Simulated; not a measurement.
Results of a calculation; reference values are marked as such.
The moscovium ion Mc38+, configuration [Kr] 4d10 4f14 5s2 5p(1/2: 1, 3/2: 4) 5d10 (not the ground configuration).

Level of theory: Dirac Kohn-Sham, PBE, spin-unpolarised, spherical densities, finite nucleus; Fermi nuclear charge, rms radius 6.1 fm (estimated from 0.836 A^(1/3) + 0.57 fm) (a radial shooting solver on a logarithmic mesh with Libxc functionals).

Energy parts (eV):
part                       energy
total                 -1368267.48
kinetic                2024402.03
electron-nucleus      -3755233.40
Hartree                 381306.78
exchange-correlation    -18742.89

Orbitals (lengths in bohr, moments of r in powers of bohr; r(max) is where P^2 peaks; r(90%) holds 90 % of the orbital's charge):
orbital  occ.  eigenvalue (eV)  r(90%)       <r^4>       <r>    r(max)  small-component weight
1s1/2       2        -207153.2  0.0179   5.250e-08  0.009320  0.004891                2.20e-01
2s1/2       2        -43651.15  0.0620   6.153e-06   0.03817   0.03282                5.49e-02
2p1/2       2        -42710.19  0.0519   3.119e-06   0.02928   0.02088                5.58e-02
2p3/2       4        -30059.75  0.0706  0.00001038   0.04324   0.03349                4.11e-02
3s1/2       2        -12680.12   0.152   0.0002230    0.1016   0.09502                1.93e-02
3p1/2       2        -12190.55   0.144   0.0001771   0.09350   0.08596                1.95e-02
3p3/2       4        -9111.838   0.178   0.0004187    0.1183    0.1102                1.51e-02
3d3/2       4        -8318.093   0.157   0.0002499    0.1006   0.08310                1.50e-02
3d5/2       6        -7810.902   0.165   0.0003086    0.1073   0.08892                1.42e-02
4s1/2       2        -4520.837   0.312    0.004097    0.2172    0.2102                7.67e-03
4p1/2       2        -4274.867   0.308    0.003883    0.2121    0.2040                7.63e-03
4p3/2       4        -3377.283   0.369    0.007994    0.2561    0.2476                5.97e-03
4d3/2       4        -2989.515   0.364    0.007394    0.2466    0.2333                5.74e-03
4d5/2       6        -2847.675   0.379    0.008726    0.2579    0.2442                5.41e-03
4f5/2       6        -2344.525   0.357    0.006716    0.2357    0.1979                5.06e-03
4f7/2       8        -2301.726   0.364    0.007242    0.2409    0.2024                4.92e-03
5s1/2       2        -2020.447   0.582     0.05089    0.4156    0.4112                3.18e-03
5p1/2       1        -1905.246   0.589     0.05321    0.4183    0.4124                3.10e-03
5p3/2       4        -1612.284   0.683     0.09668    0.4878    0.4850                2.51e-03
5d3/2       4        -1436.979   0.706      0.1088    0.4982    0.4916                2.33e-03
5d5/2       6        -1391.157   0.729      0.1236    0.5150    0.5094                2.23e-03

The highest occupied level is 5d5/2 at -1391.2 eV. Summed over all electrons, <r^2> = 6.974 bohr^2, which gives a Langevin (diamagnetic) susceptibility term of -5.52 x 10^-6 cm^3/mol. The electron density at the nucleus is 4.605e+07 e/bohr^3.

Run time: the calculation behind this took 0.18 s of wall time on one thread (processor not recorded).
